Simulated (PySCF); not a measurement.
CH3BeCl (SMILES [CH3][Be][Cl]), singlet, at a GFN2-xTB geometry (such geometries of metal compounds can be far from the true shape).

The PySCF input:
```python
from pyscf import gto, scf, dft, solvent

mol = gto.M(
    atom='''
Be    0.64545209    0.46332661   -0.73735562
Cl    1.70596176    1.18113260   -1.94568213
C    -0.39035634   -0.26856006    0.43776140
H    -0.93361641   -1.13334259    0.06177794
H    -1.16142740    0.39217016    0.82857018
H     0.13220651   -0.63397178    1.31956585
''',
    basis='6-31g',
    verbose=3,
)

mf = dft.RKS(mol)
mf.xc = 'b3lyp'
mf = mf.PCM()
mf.with_solvent.method = 'IEF-PCM'
mf.with_solvent.eps = 8.93
mf.with_solvent.vdw_scale = 1.4
mf.kernel()
```

Q: What does this run give for the number of basis functions, Mulliken (on the basis functions themselves) charges in atom order?

A: 
| Quantity | Result |
|---|---|
| number of basis functions | 37 |
| Mulliken (on the basis functions themselves) charges in atom order | Be1 0.45, Cl2 -0.25, C3 -0.64, H4 0.15, H5 0.15, H6 0.15 |
